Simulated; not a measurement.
The numbers below are computed, except where a source is named.
Species: S II. Configuration: [Ne] 3s2 3p3. Code: a radial shooting solver on a logarithmic mesh with Libxc functionals. Model: non-relativistic Kohn-Sham, BLYP, spin-polarised, spherical densities, point nucleus; open shells are filled with parallel spins first.

Normalised radial functions P(r) = r R(r), r in bohr:

```
   r/bohr * 3s down, o 3p down (the largest magnitude, 0.847, reaches the edge; | marks zero, & curves that meet)
  0.01022                             o  *
  0.01161                             o  *
   0.0132                             o   *
  0.01512                             o   *
  0.01719                             o    *
  0.01969                             o    *
  0.02238                             |o   *
  0.02544                             |o    *
  0.02914                             |o    *
  0.03312                             |o     *
  0.03795                             |o     *
  0.04313                             | o    *
  0.04902                             | o    *
  0.05616                             | o    *
  0.06383                             |  o   *
  0.07313                             |   o *
  0.08312                             |   o*
  0.09447                             |   *o
   0.1082                             |  *  o
    0.123                             |*     o
   0.1409                            *|       o
   0.1602                         *   |        o
    0.182                       *     |         o
   0.2086                    *        |          o
    0.237                  *          |          o
   0.2694                *            |          o
   0.3087                *            |          o
   0.3508                *            |         o
   0.4019                 *           |       o
   0.4568                    *        |     o
   0.5192                       *     |  o
   0.5948                            o*
    0.676                        o    |    *
   0.7745                    o        |          *
   0.8803               o             |                *
        1            o                |                     *
    1.146        o                    |                        *
    1.303      o                      |                          *
    1.493     o                       |                          *
    1.696     o                       |                        *
    1.928       o                     |                     *
    2.209         o                   |                 *
    2.511            o                |             *
    2.876               o             |         *
    3.269                  o          |      *
    3.715                     o       |   *
    4.257                        o    | *
    4.838                          o  |*
    5.543                           o |*
      6.3                            o*
     7.16                             &
    8.203                             &
    9.323                             &
    10.68                             &
    12.14                             &
```

3s down: eigenvalue -25.398 eV, 2 radial nodes at r = 0.130, 0.601 bohr, <r> = 1.65 bohr, 90 % of the charge inside 2.51 bohr. 3p down (empty): eigenvalue -14.877 eV, 1 radial node at r = 0.577 bohr, <r> = 1.95 bohr, 90 % of the charge inside 3.07 bohr.

Cost: the run behind this took 0.11 s of wall time on one thread (processor not recorded).
